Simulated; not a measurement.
Consider the redistribution: `[CH3][Al]([NH2])[AlH2]` + `[CH3][Zn][CH2]S` → `[CH3][Zn][CH2][AlH2]` + `[CH3][Al]([NH2])[SH]`.

Program: an electronic-structure code. Geometries: PBE0-D4/def2-TZVP. ΔE: electronic, gas phase. CCSD(T)/CBS adds triple-zeta CCSD(T) − MP2 to the extrapolated MP2 energy (def2 sets, frozen cores). This one scheme is used for every species. DFT in def2-TZVPP. B3LYP here is the variant with VWN-RPA as its local correlation; programs differ in this. Scalar relativity is left out up to krypton. One conformer a species, not always the lowest.

`[CH3][Al]([NH2])[AlH2]`:

```xyz
11

C     1.062    0.534   -1.535
Al    0.138   -0.043    0.092
N     1.136   -0.637    1.436
Al   -2.426   -0.049    0.523
H     0.710   -0.024   -2.409
H     2.146    0.405   -1.471
H     0.865    1.591   -1.745
H     2.142   -0.706    1.435
H     0.771   -0.952    2.321
H    -3.507    0.319   -0.595
H    -3.037   -0.438    1.948
```

`[CH3][Zn][CH2]S`:

Cartesian coordinates in Å:
```
C -0.423 -1.194 -1.752
Zn -0.062 0.131 -0.385
C 0.339 1.387 1.053
S 0.934 0.463 2.504
H -1.445 -1.574 -1.670
H -0.303 -0.767 -2.750
H 0.260 -2.042 -1.662
H -0.467 2.064 1.339
H 1.190 2.006 0.757
H -0.024 -0.475 2.567
```

`[CH3][Zn][CH2][AlH2]`:

```xyz
11

C     0.812    0.655    2.324
Zn    0.380    0.476    0.440
C    -0.044    0.312   -1.454
Al   -1.107   -1.240   -1.841
H     0.390    1.576    2.736
H     1.893    0.683    2.476
H     0.412   -0.184    2.899
H     0.929    0.288   -1.960
H    -0.559    1.245   -1.710
H    -0.411   -2.640   -2.145
H    -2.696   -1.171   -1.765
```

`[CH3][Al]([NH2])[SH]`:

```xyz
10

C     1.734   -0.029    0.117
Al   -0.184    0.247   -0.025
N    -1.330   -1.098   -0.057
S    -0.965    2.295   -0.144
H     2.110    0.335    1.078
H     2.271    0.519   -0.662
H     2.004   -1.084    0.033
H    -1.059   -2.067   -0.009
H    -2.331   -1.022   -0.124
H    -2.249    1.905   -0.208
```

CCSD(T)/CBS gives -199.8 kJ/mol.

(1) Another level gave -201.9 kJ/mol. Which?
A. B2PLYP/def2-TZVPP
B. PBE/def2-TZVPP
C. B3LYP-D4/def2-TZVPP
D. PBE0-D4/def2-TZVPP

Largest T1 diagnostic among the species: 0.013.

Answers

(1) A. B2PLYP -201.9, B3LYP-D4 -197.1, PBE0-D4 -190.8, PBE -182.6 kJ/mol.

From PBE to PBE0 (25 % exact exchange), in def2-TZVPP and without D4, ΔE moves by −7.1 kJ/mol.

CCSD(T)/CBS has its own doubt, a few kJ/mol, so smaller differences from it don't rank the levels.

Wall-clock times of runs on species here (10 to 11 atoms): PBE0-D4/def2-TZVPP single point (4 runs), 3.2 to 6 s each on 2 to 4 threads; B3LYP-D4/def2-TZVPP single point (4 runs), 4.1 to 8.5 s each on 2 to 4 threads; PBE0-D4/def2-TZVP relaxation (4 runs), 22 s to 3.3 min each on 2 to 4 threads, plus one NVIDIA H100 GPU for one of the runs; PBE0-D4/def2-TZVP vibrational analysis (3 runs), 40 s to 3.5 min each on 2 threads, plus one NVIDIA H100 GPU for one of the runs; CCSD(T)/def2-TZVPP single point (2 runs), 4 s to 6.6 min each on 2 threads, plus one NVIDIA H100 GPU for one of the runs. They ran on various AMD EPYC and Arm Neoverse processors (where recorded). Some hosts and some GPUs were shared, and the program was a development build.
